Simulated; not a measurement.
Ideal-gas functions of CHFOSe (`OC(F)=[Se]`) at 298.15 K and 1 bar, from a frequency run at PBE0-D4/def2-TZVP.

Molar mass 126.98 g/mol, point group Cs (symmetry number 1), electronic degeneracy 1, moments of inertia 42.757, 167.329, 210.087 u Å². Harmonic wavenumbers (cm⁻¹, unscaled): 354, 433, 611, 625, 740, 1125, 1374, 1407, 3789.

Use S(trans) = R[1.5 ln M + 2.5 ln T − 1.1517]; rotational temperatures θ = 24.2544 K / I; S(rot) = R[ln(√π/σ · √(T³/θAθBθC)) + 1.5]; for each mode x = 1.438777 ν̃/T, S = R[x/(eˣ − 1) − ln(1 − e⁻ˣ)] and H = RT x/(eˣ − 1); 1 cm⁻¹ = 0.0119627 kJ/mol; R = 8.31446 J/(mol·K).

Question: By hand: the entropy, in J/(mol·K).

Answer: Translation 169.3. Rotation: θ = 0.5673, 0.145, 0.1154 K, giving 107.7. Vibration, mode by mode: 4.80, 3.55, 1.80, 1.71, 1.10, 0.24, 0.08, 0.07, 0.00, in all 13.4. Electronic 0.0. Sum 290.4 J/(mol·K).

Question: By hand: H − E and G − E in kJ/mol, counted from the electronic energy.

Answer: Zero-point energy ½ × 10458 × 0.0119627 = 62.6; thermal vibration 2.8; translation, rotation and pV give 4 RT = 9.9. H − E = 75.3 kJ/mol, and G − E = 75.3 − 298.15 × 290.4/1000 = -11.3 kJ/mol.

Vibration gives 5 % of the entropy. The sum counts one conformer and one mirror image; others add a mixing term.

Wall times of runs on this molecule (5 atoms): PBE0-D4/def2-TZVP relaxation, 24 s; PBE0-D4/def2-TZVP vibrational analysis, 70 s. They ran on 2 threads of Arm Neoverse V1. The hosts were shared, and the program was a development build.
